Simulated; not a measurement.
Species: Db4+. Configuration: [Rn] 5f14 6d1. All-electron calculation, scalar-relativistic Kohn-Sham, BLYP, spin-unpolarised, spherical densities, finite nucleus; Fermi nuclear charge, rms radius 5.96 fm (estimated from 0.836 A^(1/3) + 0.57 fm). Program: a radial shooting solver on a logarithmic mesh with Libxc functionals.

Normalised radial functions P(r) = r R(r), r in bohr:

r,5s,5d
0.0008721,0.2248,0.0000
0.001015,0.2431,0.0001
0.001182,0.2619,0.0001
0.001376,0.2808,0.0001
0.001602,0.2994,0.0002
0.001865,0.3172,0.0003
0.002154,0.3326,0.0004
0.002507,0.3465,0.0006
0.002919,0.3569,0.0009
0.003398,0.3624,0.0014
0.003956,0.3615,0.0020
0.004605,0.3523,0.0030
0.005318,0.3342,0.0043
0.006191,0.3031,0.0064
0.007208,0.2580,0.0094
0.008391,0.1972,0.0137
0.009768,0.1200,0.0199
0.01137,0.0268,0.0287
0.01324,-0.0800,0.0412
0.01529,-0.1892,0.0575
0.0178,-0.3051,0.0808
0.02072,-0.4101,0.1122
0.02412,-0.4890,0.1533
0.02808,-0.5241,0.2056
0.03269,-0.4978,0.2695
0.03776,-0.4039,0.3398
0.04395,-0.2285,0.4205
0.05117,0.0138,0.4999
0.05957,0.2902,0.5652
0.06935,0.5458,0.5986
0.08073,0.7102,0.5789
0.09324,0.7188,0.4928
0.1085,0.5313,0.3188
0.1264,0.1521,0.0636
0.1471,-0.3362,-0.2439
0.1713,-0.7859,-0.5471
0.1994,-1.0240,-0.7685
0.2302,-0.9350,-0.8310
0.268,-0.4854,-0.6903
0.312,0.2195,-0.3352
0.3633,0.9630,0.1719
0.4229,1.5112,0.7152
0.4923,1.7153,1.1611
0.5731,1.5705,1.4056
0.6619,1.2218,1.4184
0.7706,0.7941,1.2393
0.8971,0.4357,0.9487
1.044,0.2005,0.6404
1.216,0.0765,0.3809
1.415,0.0237,0.1984
1.635,0.0063,0.0937
1.903,0.0012,0.0363
2.215,0.0002,0.0118
2.579,0.0000,0.0031
3.002,0.0000,0.0006
3.495,0.0000,0.0001
4.036,0.0000,0.0000
4.699,0.0000,0.0000
5.471,0.0000,0.0000
6.369,0.0000,0.0000

5s: eigenvalue -590.52 eV, 4 radial nodes at r = 0.0118, 0.0508, 0.133, 0.299 bohr, <r> = 0.515 bohr, 90 % of the charge inside 0.725 bohr. 5d: eigenvalue -220.84 eV, 2 radial nodes at r = 0.131, 0.346 bohr, <r> = 0.675 bohr, 90 % of the charge inside 0.976 bohr.

Time and hardware: the calculation behind this took 0.19 s on one thread (processor not recorded).
